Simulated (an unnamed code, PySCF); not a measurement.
CF$_{3}$, charge +1, singlet, geometry from GFN2-xTB (a state made from the parent by changing its charge). Base run: CASSCF(2,3)/6-31G (PySCF).

The PySCF input:
```python
from pyscf import gto, scf, mcscf
import numpy

mol = gto.M(
    atom='''
F    -0.61536244    1.07317178    0.02043593
C    -0.00000000    0.00000000   -0.00000000
F    -0.62174530   -1.06898190   -0.03868762
F     1.23710774   -0.00418989    0.01825170
''',
    basis='6-31g',
    charge=1,
    verbose=4,
)

mf = scf.RHF(mol)
mf.kernel()
mc = mcscf.CASSCF(mf, 3, 2)
mc.fix_spin_(ss=0.0)
mc.kernel()
occ = numpy.linalg.eigvalsh(mc.fcisolver.make_rdm1(mc.ci, mc.ncas, mc.nelecas))[::-1]
ss = mc.fcisolver.spin_square(mc.ci, mc.ncas, mc.nelecas)[0]
print('natural occupations', occ.round(4), ' <S^2>', round(ss, 4))
```

Programs used: unnamed code, PySCF; a row that names a program was run with it.

Variants of this job, named by their change:

| change | ΔE vs base (kcal/mol) | natural occupations | <S^2> of the state |
|---|---|---|---|
| base | 0.000 | 2.00 0.00 0.00 | 0.00 |
| fix_spin_ = off | 0.000 | 2.00 0.00 0.00 | 0.00 |
| conv_tol = 1e-5 | 0.053 | 2.00 0.00 0.00 | 0.00 |
| orbitals = fixed (CASCI); correction = SC-NEVPT2 | -287.2 | 2.00 0.00 0.00 | 0.00 |
| active space = 4 electrons, 5 orbitals | ___ | ___ | 0.00 |
| code = unnamed | -14.51 | - | - |
| active space = 8 electrons, 6 orbitals | ___ | ___ | 0.00 |
| code = unnamed; correction = SC-NEVPT2, all electrons | -286.9 | - | - |
| start = MP2 natural orbitals | -14.21 | 1.98 0.02 0.00 | 0.00 |
| state_average = 2 states | ___ | - | - |
| active space = 6 electrons, 7 orbitals | -56.55 | 1.98 1.97 1.97 0.03 0.03 0.02 0.00 | 0.00 |

Task: What belongs in the gaps?

Result: 
- active space = 4 electrons, 5 orbitals, ΔE vs base (kcal/mol): -40.72
- active space = 4 electrons, 5 orbitals, natural occupations: 1.97 1.97 0.03 0.02 0.00
- active space = 8 electrons, 6 orbitals, ΔE vs base (kcal/mol): -41.65
- active space = 8 electrons, 6 orbitals, natural occupations: 2.00 2.00 1.97 1.97 0.03 0.03
- state_average = 2 states, ΔE vs base (kcal/mol): 8.23

Active orbitals are taken around the Fermi level unless the row says otherwise; CASSCF can end in different local minima, and two programs can end on different orbitals. State-averaged rows give the lowest state.
